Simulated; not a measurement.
All-electron atom: Ti+ in [Ar] 3d2 4s1. All-electron calculation, scalar-relativistic Kohn-Sham, PBE, spin-polarised, spherical densities, finite nucleus; open shells are filled with parallel spins first; Fermi nuclear charge, rms radius 3.5921 fm. Program: a radial shooting solver on a logarithmic mesh with Libxc functionals.

Local quantities along the radius. ELF = 1/(1 + alpha^2) is the electron localisation function; alpha = (tau - tau_W)/tau_unif compares the Pauli kinetic energy density with that of the uniform gas (summed over spins); 4 pi r^2 rho is in e/bohr. tau is taken from the large components.

r (bohr)    ELF    alpha  4 pi r^2 rho
0.002289  1.000  0.01418        0.4625
0.002981  1.000  0.01443        0.7555
0.003913  1.000  0.01496         1.240
0.005095  1.000  0.01585         1.983
0.006634  1.000  0.01721         3.120
0.008708  1.000  0.01937         4.872
0.01134   0.999  0.02262         7.309
0.01476   0.999  0.02778         10.59
0.01938   0.999  0.03674         14.81
0.02524   0.997  0.05246         19.32
0.03286   0.993  0.08326         23.41
0.04313   0.977   0.1534         25.91
0.05616   0.907   0.3196         25.64
0.07313   0.655   0.7260         22.95
0.09599   0.323    1.449         19.98
0.125     0.287    1.577         20.10
0.1628    0.535   0.9316         24.01
0.2136    0.787   0.5195         27.88
0.2782    0.845   0.4288         25.70
0.3622    0.681   0.6841         17.34
0.4754    0.176    2.162         9.464
0.6191    0.225    1.855         8.207
0.8061    0.730   0.6082         10.14
1.058     0.827   0.4580         9.232
1.378     0.679   0.6870         5.489
1.794     0.321    1.455         2.375
2.355     0.219    1.886         1.027
3.066     0.452    1.101        0.5648
3.993     0.642   0.7462        0.2551
5.241     0.579   0.8520       0.06592
6.824     0.251    1.729      0.008590
8.886     0.020    6.974     0.0004270

On this mesh the ELF has minima near r = 0.11, 0.54, 2.1 bohr, which separate the shells, and maxima near 0.28 (0.84), 1.1 (0.83), 4.6 (0.64).

Time and hardware: the calculation behind this took 0.24 s (wall time) on one thread (processor not recorded).
